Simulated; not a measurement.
**Nudged elastic band run: ClH₅Sn**

Input:

```yaml
crystal:
  periodic: [false, false, false]
  atoms:
    - { symbol: Sn, position_ang: [0.271044, 0.0, -0.158094] }
    - { symbol: H, position_ang: [0.073553, 0.0, 1.567091] }
    - { symbol: H, position_ang: [1.962041, 0.0, -0.496945] }
    - { symbol: H, position_ang: [-0.466988, 1.416237, -0.799027] }
    - { symbol: H, position_ang: [-0.466988, -1.416237, -0.799027] }
    - { symbol: Cl, position_ang: [-3.130702, 0.0, 1.879246] }
    - { symbol: H, position_ang: [-1.847662, 0.0, 2.104657] }
basis:
  gaussian: { orbitals: def2-SVP }
hamiltonian:
  xc: pbe
neb:
  order_check: false
  images: 5
  f_tol: 0.2
  max_iterations: 60
  final_atoms:
    - { symbol: Sn, position_ang: [-0.37294189, 0.0, -0.83959406] }
    - { symbol: H, position_ang: [-0.24632634, 0.0, 3.74689227] }
    - { symbol: H, position_ang: [1.03130038, 0.0, 0.16251669] }
    - { symbol: H, position_ang: [-0.51399814, 1.433998, -1.78582417] }
    - { symbol: H, position_ang: [-0.51399814, -1.433998, -1.78582417] }
    - { symbol: Cl, position_ang: [-2.24284184, 0.0, 0.63844838] }
    - { symbol: H, position_ang: [-0.74689603, 0.0, 3.16128606] }
  initial_path:
    images:
      - { positions_ang: [[0.271044, 0.0, -0.158094], [0.073553, 0.0, 1.567091], [1.962041, 0.0, -0.496945], [-0.466988, 1.416237, -0.799027], [-0.466988, -1.416237, -0.799027], [-3.130702, 0.0, 1.879246], [-1.847662, 0.0, 2.104657]] }
      - { positions_ang: [[0.18411038, 0.0, -0.1015793], [0.0371181, 0.0, 1.74504198], [1.86249289, 0.0, -0.50853011], [-0.57676116, 1.41742467, -0.72796613], [-0.57676116, -1.41742467, -0.72796613], [-2.94701437, 0.0, 1.5225465], [-1.58888668, 0.0, 2.0963542]] }
      - { positions_ang: [[0.09717676, 0.0, -0.0450646], [0.0006832, 0.0, 1.92299295], [1.76294478, 0.0, -0.52011523], [-0.68653432, 1.41861233, -0.65690526], [-0.68653432, -1.41861233, -0.65690526], [-2.76332673, 0.0, 1.165847], [-1.33011137, 0.0, 2.0880514]] }
      - { positions_ang: [[0.01024314, 0.0, 0.0114501], [-0.03575169, 0.0, 2.10094393], [1.66339667, 0.0, -0.53170034], [-0.79630748, 1.4198, -0.58584439], [-0.79630748, -1.4198, -0.58584439], [-2.5796391, 0.0, 0.8091475], [-1.07133605, 0.0, 2.07974859]] }
      - { positions_ang: [[-0.11748521, 0.0, -0.27223129], [-0.10594324, 0.0, 2.64959338], [1.4526979, 0.0, -0.30029466], [-0.70220437, 1.42453267, -0.98583765], [-0.70220437, -1.42453267, -0.98583765], [-2.46737335, 0.0, 0.7522478], [-0.96318938, 0.0, 2.44026108]] }
      - { positions_ang: [[-0.24521355, 0.0, -0.55591267], [-0.17613479, 0.0, 3.19824283], [1.24199914, 0.0, -0.06888899], [-0.60810126, 1.42926533, -1.38583091], [-0.60810126, -1.42926533, -1.38583091], [-2.35510759, 0.0, 0.69534809], [-0.8550427, 0.0, 2.80077357]] }
      - { positions_ang: [[-0.37294189, 0.0, -0.83959406], [-0.24632634, 0.0, 3.74689227], [1.03130038, 0.0, 0.16251669], [-0.51399814, 1.433998, -1.78582417], [-0.51399814, -1.433998, -1.78582417], [-2.24284184, 0.0, 0.63844838], [-0.74689603, 0.0, 3.16128606]] }
```

Launched with:

```bash
$ dft run input.yaml --threads 1 --pin off --max-ram 2048MiB --backend cpu --events-out ev --progress --plain --runs-dir out
```

Output, in part (warnings, iteration lines, the closing report on the highest movable image, with atoms numbered from 0):

```
NEB end point (image 0): max|allowed force component| = 1.005e-3 eV/Å (the criterion of neb.relax_end_points is 4.000e-2)
NEB end point (image 6): max|allowed force component| = 2.095e-2 eV/Å (the criterion of neb.relax_end_points is 4.000e-2)
NEB iter   1: max|band force component| = 4.198e0 eV/Å  barrier→ = 2.1520 eV  barrier← = 2.7751 eV  Δτ_max = 0.2000 Å  (174 SCF iters)
NEB iter   2: max|band force component| = 1.427e0 eV/Å  barrier→ = 1.4378 eV  barrier← = 2.0609 eV  Δτ_max = 0.2000 Å  (148 SCF iters)
NEB iter   3: max|band force component| = 2.778e0 eV/Å  barrier→ = 0.9602 eV  barrier← = 1.5833 eV  Δτ_max = 0.1023 Å  (136 SCF iters)
NEB iter   4: max|band force component| = 1.002e0 eV/Å  barrier→ = 1.0452 eV  barrier← = 1.6683 eV  Δτ_max = 0.2000 Å  (132 SCF iters)
NEB iter   5: max|band force component| = 6.460e-1 eV/Å  barrier→ = 1.0847 eV  barrier← = 1.7078 eV  CI = image 2  Δτ_max = 0.1796 Å  (129 SCF iters)
NEB iter   6: max|band force component| = 9.077e-1 eV/Å  barrier→ = 1.0842 eV  barrier← = 1.7073 eV  CI = image 2  Δτ_max = 0.0906 Å  (128 SCF iters)
NEB iter   7: max|band force component| = 3.345e-1 eV/Å  barrier→ = 1.0710 eV  barrier← = 1.6942 eV  CI = image 2  Δτ_max = 0.1810 Å  (130 SCF iters)
NEB iter   8: max|band force component| = 1.403e0 eV/Å  barrier→ = 1.0630 eV  barrier← = 1.6861 eV  CI = image 2  Δτ_max = 0.0898 Å  (129 SCF iters)
NEB iter   9: max|band force component| = 2.557e-1 eV/Å  barrier→ = 1.0618 eV  barrier← = 1.6850 eV  CI = image 2  Δτ_max = 0.0689 Å  (116 SCF iters)
NEB iter  10: max|band force component| = 9.551e-2 eV/Å  barrier→ = 1.0615 eV  barrier← = 1.6846 eV  CI = image 2  Δτ_max = 0.0000 Å  (244 SCF iters)
Total energy: -18423.77820589 eV, -677.0613609809 hartree
Atom 0 at    -0.194969     0.000000    -0.132446 Å, force    -0.001851     0.000000    -0.001419 eV/Å
Atom 1 at    -0.036461     0.000000     1.886350 Å, force     0.001867    -0.000000     0.000075 eV/Å
Atom 2 at     1.549598     0.000000    -0.022078 Å, force     0.004383     0.000000     0.000673 eV/Å
Atom 3 at    -0.683465     1.491457    -0.831035 Å, force    -0.000760    -0.001874    -0.000434 eV/Å
Atom 4 at    -0.683465    -1.491457    -0.831035 Å, force    -0.000760     0.001874    -0.000434 eV/Å
Atom 5 at    -2.571770     0.000000     1.319787 Å, force    -0.002839    -0.000000    -0.000451 eV/Å
Atom 6 at    -0.985169    -0.000000     1.908358 Å, force    -0.000040     0.000000     0.001988 eV/Å
Dipole moment:     0.534293     0.000000    -0.303204 e Å
```

It converged. The threshold of 0.2 eV/Å is loose, so the images may lie well off the minimum-energy path. Another band between the same ends (5 images) ends at a top of the same energy, where a vibrational analysis finds 2 clearly imaginary modes. The orbitals stay closed-shell, which can raise the energy where a bond breaks towards radicals; this wasn't checked here.

Final band (atoms are numbered from 1 in the order of the input):

| image | path coordinate (Å) | energy (kcal/mol) | Sn1–H2 (Å) | Cl6–H7 (Å) | Sn1–Cl6 (Å) |
| --- | --- | --- | --- | --- | --- |
| 0 | 0.00 | 0.0 | 1.74 | 1.30 | 3.97 |
| 1 | 0.78 | 4.4 | 1.77 | 1.33 | 3.30 |
| 2 | 1.55 | 24.5 | 2.03 | 1.69 | 2.79 |
| 3 | 2.35 | 3.1 | 2.54 | 2.15 | 2.47 |
| 4 | 3.16 | -10.5 | 3.16 | 2.46 | 2.39 |
| 5 | 3.96 | -14.1 | 3.92 | 2.79 | 2.38 |
| 6 | 4.76 | -14.4 | 4.59 | 2.93 | 2.38 |

Time of the run: 82 s on 1 thread of Arm Neoverse V2, on a shared host, peak memory 0.12 GiB.
